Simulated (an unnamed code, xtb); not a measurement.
One start relaxed at several levels (xtb for GFN2-xTB, else the unnamed code in def2-TZVP; the unnamed code runs restricted): CH7OSi2 (charge +1), drawn as O[SiH2][CH+][SiH3].

```xyz
11

Si     0.5204     0.7893    -1.0761
C     -0.2726    -0.7010    -0.3370
Si    -0.0863    -1.0606     1.4604
O     -0.6872     1.8032    -1.7533
H      1.4531     0.3683    -2.1317
H      1.2606     1.5311    -0.0440
H     -0.8559    -1.3675    -0.9625
H     -1.4141    -1.0843     2.0912
H      0.5600    -2.3702     1.6298
H      0.7380    -0.0237     2.0995
H     -1.2160     2.1155    -0.9764
```
Charge +1, spin multiplicity 1.

Bonds are judged by distance (1.2 times the sum of covalent radii, 1.32 for bridging hydrogen, 1.5 where pieces are held stiffly; atoms across a flat four-ring of two O, N, S or halogen bridges, and doubly bridged s-block atoms, are not joined).

```
level                first stationary point  lowering from it (kcal/mol)                                                      final structure  point group  C–Si bonds (Å)  O–Si bonds (Å)   C–H bonds (Å)  lowest mode (cm⁻¹)  rough cost (core-s, shared machine)
-------------------  ----------------------  ---------------------------  -------------------------------------------------------------------  -----------  --------------  --------------  --------------  ------------------  -----------------------------------
GFN2-xTB                            minimum                          0.0  lost Si–H; formed C–H (bonds: 2 C–H, 2 C–Si, 1 H–O, 4 H–Si, 1 O–Si)           C1  1.839 to 2.004           1.595  1.093 to 1.094                  33                                    -
B3LYP (VWN5)-D3(BJ)                 minimum                          0.0                                                                    …           C1               …               …               …                  49                                  200
```

Task: Estimate the withheld B3LYP (VWN5)-D3(BJ) entries.

Result: 
- B3LYP (VWN5)-D3(BJ), final structure: [H]/[O+]=[SiH]/C[SiH3]
- B3LYP (VWN5)-D3(BJ), C–Si bonds (Å): 1.785 to 1.955
- B3LYP (VWN5)-D3(BJ), O–Si bonds (Å): 1.584
- B3LYP (VWN5)-D3(BJ), C–H bonds (Å): 1.093 to 1.095

The two levels end in different isomers, so their bond lengths are not like for like: GFN2-xTB moves a hydrogen to carbon from the SiH3 group, giving O[SiH2]C[SiH2+], while B3LYP moves one from the silicon that carries the oxygen.

GFN2-xTB: Another start of this set ends 3.08 kcal/mol lower at this level ([H]/[O+]=[SiH]\C[SiH3]; C1).
